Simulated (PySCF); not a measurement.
Intended: dimethylsulfoxide (C$_{2}$H$_{6}$OS), singlet, geometry from GFN2-xTB, DF-MP2/cc-pVDZ (PySCF).

Here is a job for PySCF.
```python
from pyscf import gto, scf, mp

mol = gto.M(
    atom='''
S    -0.00638160    0.25789735   -0.45583475
O    -0.01284941    1.45780980    0.37857550
C     1.37076266   -0.79819518    0.18724665
C    -1.35000243   -0.82772888    0.20862756
H     1.27987622   -0.89677085    1.26308812
H    -2.29810816   -0.35220996   -0.01997107
H     1.32489255   -1.76477228   -0.30045787
H     2.30461413   -0.30224775   -0.05614119
H    -1.29083210   -1.79316578   -0.27990241
H    -1.24010316   -0.92412504    1.28289118
''',
    basis='cc-pvdz',
    verbose=4,
)

mf = scf.RHF(mol)
mf = mf.density_fit(auxbasis='def2-universal-jkfit')
mf.kernel()

pt = mp.MP2(mf, frozen=[1, 2, 3, 4, 5, 6, 7, 8])
pt.kernel()
print('E(MP2) = %.10f' % pt.e_tot)
```

Output, abridged:

```
PySCF version 2.14.0

[INPUT] verbose = 4
[INPUT] num. atoms = 10
[INPUT] num. electrons = 42
[INPUT] charge = 0
[INPUT] spin (= nelec alpha-beta = 2S) = 0
[INPUT] symmetry False subgroup None
[INPUT] Mole.unit = angstrom
[INPUT] Symbol           X                Y                Z      unit          X                Y                Z       unit  Magmom
[INPUT]  1 S     -0.006381600000   0.257897350000  -0.455834750000 AA   -0.012059476237   0.487355359751  -0.861402835560 Bohr   0.0
[INPUT]  2 O     -0.012849410000   1.457809800000   0.378575500000 AA   -0.024281865762   2.754861263707   0.715404012470 Bohr   0.0
[INPUT]  3 C      1.370762660000  -0.798195180000   0.187246650000 AA    2.590366009180  -1.508370284148   0.353844886242 Bohr   0.0
[INPUT]  4 C     -1.350002430000  -0.827728880000   0.208627560000 AA   -2.551134860197  -1.564180888593   0.394248950436 Bohr   0.0
[INPUT]  5 H      1.279876220000  -0.896770850000   1.263088120000 AA    2.418615529144  -1.694651302993   2.386890617992 Bohr   0.0
[INPUT]  6 H     -2.298108160000  -0.352209960000  -0.019971070000 AA   -4.342795027028  -0.665580362744  -0.037739852715 Bohr   0.0
[INPUT]  7 H      1.324892550000  -1.764772280000  -0.300457870000 AA    2.503684063977  -3.334936281424  -0.567783086270 Bohr   0.0
[INPUT]  8 H      2.304614130000  -0.302247750000  -0.056141190000 AA    4.355089528503  -0.571165469266  -0.106091473407 Bohr   0.0
[INPUT]  9 H     -1.290832100000  -1.793165780000  -0.279902410000 AA   -2.439319141797  -3.388592220142  -0.528938896506 Bohr   0.0
[INPUT] 10 H     -1.240103160000  -0.924125040000   1.282891180000 AA   -2.343455338608  -1.746343230453   2.424312977820 Bohr   0.0

nuclear repulsion = 183.517488509763
number of shells = 38
number of NR pGTOs = 161
number of NR cGTOs = 90
basis = cc-pvdz
ecp = {}

******** <class 'pyscf.df.df_jk.DFRHF'> ********
method = DFRHF
initial guess = minao
damping factor = 0
level_shift factor = 0
DIIS = <class 'pyscf.scf.diis.CDIIS'>
diis_start_cycle = 1
diis_space = 8
diis_damp = 0
SCF conv_tol = 1e-09
SCF conv_tol_grad = None
SCF max_cycles = 50
direct_scf = False
Set gradient conv threshold to 3.16228e-05
Initial guess from minao.
******** <class 'pyscf.df.df.DF'> ********
auxbasis = def2-universal-jkfit
init E= -552.216753022409
  HOMO = -0.273328149810828  LUMO = 0.093643867164265  gap/eV = 9.98582
cycle= 1 E= -551.414916013101  delta_E= 0.802  |g|= 0.747  |ddm|= 2.82
  HOMO = -0.267378508823331  LUMO = 0.134831137139638  gap/eV = 10.94468
cycle= 2 E= -551.480048965072  delta_E= -0.0651  |g|= 0.594  |ddm|= 1.11
  HOMO = -0.355478172866652  LUMO = 0.16446205481083  gap/eV = 14.14829
cycle= 3 E= -551.550976664266  delta_E= -0.0709  |g|= 0.0616  |ddm|= 0.518
  HOMO = -0.353495527044077  LUMO = 0.170867203355394  gap/eV = 14.26864
cycle= 4 E= -551.552364572189  delta_E= -0.00139  |g|= 0.0127  |ddm|= 0.0767
  HOMO = -0.357058802468475  LUMO = 0.169953822493384  gap/eV = 14.34074
cycle= 5 E= -551.552435346689  delta_E= -7.08e-05  |g|= 0.00363  |ddm|= 0.0221
  HOMO = -0.356738823905845  LUMO = 0.170081129661428  gap/eV = 14.33550
cycle= 6 E= -551.552442177139  delta_E= -6.83e-06  |g|= 0.00104  |ddm|= 0.0079
  HOMO = -0.356945826443475  LUMO = 0.169999694759822  gap/eV = 14.33892
cycle= 7 E= -551.552443009081  delta_E= -8.32e-07  |g|= 0.00033  |ddm|= 0.00326
  HOMO = -0.357045841076909  LUMO = 0.170021282564945  gap/eV = 14.34223
cycle= 8 E= -551.55244308552  delta_E= -7.64e-08  |g|= 0.000113  |ddm|= 0.000973
  HOMO = -0.357034962199925  LUMO = 0.170019066164465  gap/eV = 14.34187
cycle= 9 E= -551.552443094186  delta_E= -8.67e-09  |g|= 2.84e-05  |ddm|= 0.000296
  HOMO = -0.357038572694842  LUMO = 0.170019892769257  gap/eV = 14.34199
cycle= 10 E= -551.552443094874  delta_E= -6.88e-10  |g|= 8.76e-06  |ddm|= 8.27e-05
  HOMO = -0.357037263814609  LUMO = 0.17001977405252  gap/eV = 14.34195
Extra cycle  E= -551.552443094938  delta_E= -6.39e-11  |g|= 4.6e-06  |ddm|= 1.75e-05
converged SCF energy = -551.552443094938

******** <class 'pyscf.mp.dfmp2.DFRMP2'> ********
nocc = 13, nmo = 82
frozen orbitals [1, 2, 3, 4, 5, 6, 7, 8]
E(DFRMP2) = -552.11424466793  E_corr = -0.561801572992446
E(SCS-DFRMP2) = -552.106236067321  E_corr = -0.553792972383623
E_corr(same-spin) = -0.138887209854591
E_corr(oppo-spin) = -0.422914363137855
E(MP2) = -552.1142446679
```

Question: Find the mistake and give the fix.

Answer: The frozen orbitals were listed from 1, but PySCF counts from 0. The run ends without an error, but with the wrong result: -552.11424 Eh against -552.16855 Eh for the correct input (34.08 kcal/mol). Signs: MP2 correlation energy -0.5618 Eh in place of -0.6161 Eh. Mend: frozen=8.
```diff
-pt = mp.MP2(mf, frozen=[1, 2, 3, 4, 5, 6, 7, 8])
+pt = mp.MP2(mf, frozen=8)
 pt.kernel()
```
